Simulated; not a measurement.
Reactions of C2H8BNO, SMILES `CCB(N)O`.

Isolated molecules relaxed with PBE0-D4/def2-TZVP; ΔE leaves out vibrations. CCSD(T)/CBS adds triple-zeta CCSD(T) − MP2 to the extrapolated MP2 energy (def2 sets, frozen cores). This one scheme is used for every species. DFT in def2-TZVPP. B3LYP here is the variant with VWN-RPA as its local correlation; programs differ in this. Each species was taken in one conformer, which may not be the lowest.

```tsv
reaction	r2SCAN-D4 (eV)	B3LYP-D4 (eV)	ωB97M-V (eV)
`CCB(N)O` + `CF` → `NB(O)CF` + `CC`	-0.13	-0.13	-0.13
`CCB(N)O` + `O[Si]O[SiH3]` → `NB(O)O[SiH3]` + `CC[Si]O`	0.54	0.57	0.58
`CCB(N)O` + `[CH3][Al]([SH])[SH]` → `CCB(C)O` + `[NH2][Al]([SH])[SH]`	0.14	0.16	0.15
`CCB(N)O` + `C=NC#CC` → `C=NB(N)O` + `CC#CCC`	-0.69	-0.76	-0.84
```

Question: Give the CCSD(T)/CBS values in the same order. (Estimate.)

Answer: The calculation gave: -0.09, 0.56, 0.12, -0.85 eV.

Largest T1 diagnostic: 0.014, for `O[Si]O[SiH3]`.

Wall-clock times of runs on species here: PBE0-D4/def2-TZVP vibrational analysis (11 runs), 7.5 s to 6.1 min each. They ran on 2 to 4 threads of various AMD EPYC, Arm Neoverse and Intel Xeon processors (where recorded). Some shared hosts; development build.
